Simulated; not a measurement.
# Molecular dynamics of C3H7FOSSi

The input (input.yaml):

```yaml
crystal:
  periodic: [false, false, false]
  atoms:
    - { symbol: F, position_ang: [-0.733633, -1.608388, 1.395957] }
    - { symbol: C, position_ang: [-0.035612, -1.001789, 0.341111] }
    - { symbol: Si, position_ang: [1.859432, -1.464913, 0.746229] }
    - { symbol: C, position_ang: [-0.33194, 0.578072, 0.275649] }
    - { symbol: O, position_ang: [-1.806948, 0.85547, 0.03318] }
    - { symbol: C, position_ang: [-1.641742, 1.864891, -1.02068] }
    - { symbol: S, position_ang: [0.243196, 1.594093, -1.134599] }
    - { symbol: H, position_ang: [-0.428929, -1.497625, -0.608524] }
    - { symbol: H, position_ang: [2.141365, -1.396431, 2.163549] }
    - { symbol: H, position_ang: [2.827494, -0.493435, 0.167864] }
    - { symbol: H, position_ang: [2.105811, -2.750548, 0.134839] }
    - { symbol: H, position_ang: [0.006688, 1.145214, 1.249136] }
    - { symbol: H, position_ang: [-1.998728, 2.917022, -0.668128] }
    - { symbol: H, position_ang: [-2.225983, 1.551243, -1.917848] }
basis:
  gaussian: { orbitals: STO-3G }
hamiltonian:
  xc: pbe
  dispersion: d4
md:
  timestep: 4.0
  n_steps: 40
  ensemble: nvt_langevin
  temperature: 700.0
  initial_velocities: maxwell_boltzmann
  seed: 508490
  friction: 0.02
scf:
  lower_state_search: "off"
```

Run as:

```bash
$ dft run input.yaml --threads 1 --pin off --max-ram 2048MiB --backend cpu --events-out ev --progress --plain --runs-dir out
```

It goes on from the last frame of an earlier run, with new velocities.

Output, in part (step lines, the closing report, with atoms numbered from 0):

```
md step     0: t =     0.00 fs  T =   650.0 K  F+E_penalty+E_count = -26365.10749985 eV  E_kin = 1.176266 eV  (15 SCF iters)
md step     8: t =    32.00 fs  T = 12486187.6 K  F+E_penalty+E_count = -26314.04122658 eV  E_kin = 22595.504330 eV  (190 SCF iters)
md step     9: t =    36.00 fs  T = 10646299.8 K  F+E_penalty+E_count = -26311.72692809 eV  E_kin = 19265.969864 eV  (361 SCF iters)
md step    10: t =    40.00 fs  T = 9080177.7 K  F+E_penalty+E_count = -26311.29960454 eV  E_kin = 16431.852665 eV  (68 SCF iters)
md step    11: t =    44.00 fs  T = 7750781.9 K  F+E_penalty+E_count = -26311.93884696 eV  E_kin = 14026.124794 eV  (165 SCF iters)
md step    12: t =    48.00 fs  T = 6597582.9 K  F+E_penalty+E_count = -26311.99693834 eV  E_kin = 11939.249832 eV  (127 SCF iters)
md step    13: t =    52.00 fs  T = 5633758.5 K  F+E_penalty+E_count = -26310.55523254 eV  E_kin = 10195.074636 eV  (265 SCF iters)
md step    14: t =    56.00 fs  T = 4796973.9 K  F+E_penalty+E_count = -26310.96405305 eV  E_kin = 8680.795701 eV  (158 SCF iters)
[... lines left out ...]
md step    37: t =   148.00 fs  T = 148617.8 K  F+E_penalty+E_count = -26299.37077744 eV  E_kin = 268.944648 eV  (245 SCF iters)
md step    38: t =   152.00 fs  T = 127159.8 K  F+E_penalty+E_count = -26299.06873333 eV  E_kin = 230.113545 eV  (188 SCF iters)
md step    39: t =   156.00 fs  T = 108626.8 K  F+E_penalty+E_count = -26299.84132297 eV  E_kin = 196.575342 eV  (231 SCF iters)
md step    40: t =   160.00 fs  T = 94229.6 K  F+E_penalty+E_count = -26300.04269255 eV  E_kin = 170.521625 eV  (349 SCF iters)
Total energy: -26300.04276699 eV, -966.5087448775 hartree
Atom 0 at     0.405597    -2.306071     2.280785 Å, force     1.354005    -0.866085     1.433575 eV/Å
Atom 1 at    -0.275117    -1.757288     1.329875 Å, force    -0.635998     1.397815    -2.659636 eV/Å
Atom 2 at     0.987597    -0.916193    -0.669516 Å, force    -1.686633    -0.153219     0.400044 eV/Å
Atom 3 at   -12.269348    -1.187144    -1.469283 Å, force    -0.001278     0.000081    -0.000610 eV/Å
Atom 4 at     5.030105     0.163435    -3.418486 Å, force    -0.019324    -0.005505     0.013932 eV/Å
Atom 5 at    51.952443   -29.831770    67.197525 Å, force    -0.000005     0.000018     0.000002 eV/Å
Atom 6 at    -0.369391    -0.321425    -1.977465 Å, force     0.989259    -0.373117     0.812122 eV/Å
Atom 7 at    -4.855402    -7.270677   -20.891349 Å, force     0.000033     0.000259     0.000244 eV/Å
Atom 8 at    11.647155    -2.810468    46.406009 Å, force    -0.000004    -0.000029    -0.000042 eV/Å
Atom 9 at    28.808957    16.644687     2.104397 Å, force    -0.000080    -0.000075     0.000005 eV/Å
Atom 10 at    -7.496726   -18.249188   -12.913945 Å, force     0.000012     0.000122     0.000434 eV/Å
Atom 11 at    34.555459   115.944792    66.218780 Å, force    -0.000000    -0.000003     0.000001 eV/Å
Atom 12 at    -7.751483    23.105511     9.072974 Å, force     0.000014    -0.000264    -0.000071 eV/Å
Atom 13 at  -636.554012   365.257495  -809.492288 Å, force     0.000000     0.000001     0.000000 eV/Å
Dipole moment:    34.482183   -29.537861    44.775019 e Å
```

The steps, from the saved trajectory:

```json
{"time (fs)": "0.0", "T (K)": "650", "potential energy less start (eV)": "0.000"}
{"time (fs)": "4.0", "T (K)": "2049", "potential energy less start (eV)": "1.916"}
{"time (fs)": "8.0", "T (K)": "7333", "potential energy less start (eV)": "9.521"}
{"time (fs)": "12.0", "T (K)": "10900", "potential energy less start (eV)": "15.596"}
{"time (fs)": "16.0", "T (K)": "13254", "potential energy less start (eV)": "21.442"}
{"time (fs)": "20.0", "T (K)": "85590", "potential energy less start (eV)": "30.957"}
{"time (fs)": "24.0", "T (K)": "4401097", "potential energy less start (eV)": "127.493"}
{"time (fs)": "28.0", "T (K)": "14632555", "potential energy less start (eV)": "47.698"}
{"time (fs)": "32.0", "T (K)": "12486188", "potential energy less start (eV)": "51.066"}
{"time (fs)": "36.0", "T (K)": "10646300", "potential energy less start (eV)": "53.381"}
{"time (fs)": "40.0", "T (K)": "9080178", "potential energy less start (eV)": "53.808"}
{"time (fs)": "44.0", "T (K)": "7750782", "potential energy less start (eV)": "53.169"}
{"time (fs)": "48.0", "T (K)": "6597583", "potential energy less start (eV)": "53.111"}
{"time (fs)": "52.0", "T (K)": "5633758", "potential energy less start (eV)": "54.552"}
{"time (fs)": "56.0", "T (K)": "4796974", "potential energy less start (eV)": "54.143"}
{"time (fs)": "60.0", "T (K)": "4083512", "potential energy less start (eV)": "54.650"}
{"time (fs)": "64.0", "T (K)": "3486379", "potential energy less start (eV)": "56.398"}
{"time (fs)": "68.0", "T (K)": "2972874", "potential energy less start (eV)": "54.886"}
{"time (fs)": "72.0", "T (K)": "2534365", "potential energy less start (eV)": "56.689"}
{"time (fs)": "76.0", "T (K)": "2180671", "potential energy less start (eV)": "58.394"}
{"time (fs)": "80.0", "T (K)": "1852307", "potential energy less start (eV)": "57.910"}
{"time (fs)": "84.0", "T (K)": "1577684", "potential energy less start (eV)": "56.269"}
{"time (fs)": "88.0", "T (K)": "1344955", "potential energy less start (eV)": "56.838"}
{"time (fs)": "92.0", "T (K)": "1144554", "potential energy less start (eV)": "56.808"}
{"time (fs)": "96.0", "T (K)": "975967", "potential energy less start (eV)": "56.005"}
{"time (fs)": "100.0", "T (K)": "837431", "potential energy less start (eV)": "54.685"}
{"time (fs)": "104.0", "T (K)": "717611", "potential energy less start (eV)": "52.707"}
{"time (fs)": "108.0", "T (K)": "614812", "potential energy less start (eV)": "54.158"}
{"time (fs)": "112.0", "T (K)": "531754", "potential energy less start (eV)": "52.416"}
{"time (fs)": "116.0", "T (K)": "467635", "potential energy less start (eV)": "66.104"}
{"time (fs)": "120.0", "T (K)": "446835", "potential energy less start (eV)": "59.055"}
{"time (fs)": "124.0", "T (K)": "379475", "potential energy less start (eV)": "60.363"}
{"time (fs)": "128.0", "T (K)": "322314", "potential energy less start (eV)": "62.971"}
{"time (fs)": "132.0", "T (K)": "275841", "potential energy less start (eV)": "64.730"}
{"time (fs)": "136.0", "T (K)": "234064", "potential energy less start (eV)": "65.068"}
{"time (fs)": "140.0", "T (K)": "204024", "potential energy less start (eV)": "64.931"}
{"time (fs)": "144.0", "T (K)": "172390", "potential energy less start (eV)": "65.018"}
{"time (fs)": "148.0", "T (K)": "148618", "potential energy less start (eV)": "65.737"}
{"time (fs)": "152.0", "T (K)": "127160", "potential energy less start (eV)": "66.039"}
{"time (fs)": "156.0", "T (K)": "108627", "potential energy less start (eV)": "65.266"}
{"time (fs)": "160.0", "T (K)": "94230", "potential energy less start (eV)": "65.065"}
```

The run went to its last step. The temperature shot up to 1.5e+07 K, far beyond the bath's, so the integration failed: the time step of 4 fs is too long for the fastest motions that this run met, and the later frames carry no physical meaning.

Parted: C2–Si3 1.99 → 2.51 Å, C2–C4 1.61 → 12.33 Å, C2–H8 1.14 → 23.35 Å, Si3–H9 1.45 → 48.30 Å, Si3–H10 1.49 → 33.02 Å, Si3–H11 1.44 → 22.85 Å. Joined: Si3–S7 3.94 → 1.98 Å. It ends as C + C + CF + H + H + H + H + H + H + H + O + SSi. Pairs count as bonded within 1.25 times the sum of covalent radii (0.12 Å more for H–H).

Last frame:

```xyz
14
Properties=species:S:1:pos:R:3
F 0.406 -2.306 2.281
C -0.275 -1.757 1.330
Si 0.988 -0.916 -0.669
C -12.269 -1.187 -1.469
O 5.030 0.163 -3.418
C 51.952 -29.832 67.198
S -0.369 -0.321 -1.978
H -4.855 -7.271 -20.891
H 11.647 -2.811 46.406
H 28.809 16.645 2.104
H -7.497 -18.249 -12.914
H 34.556 115.945 66.219
H -7.752 23.105 9.073
H -636.554 365.257 -809.492
```

Run time: 8.4 min on 1 thread of Arm Neoverse V1 (shared host), peak memory 0.086 GiB.
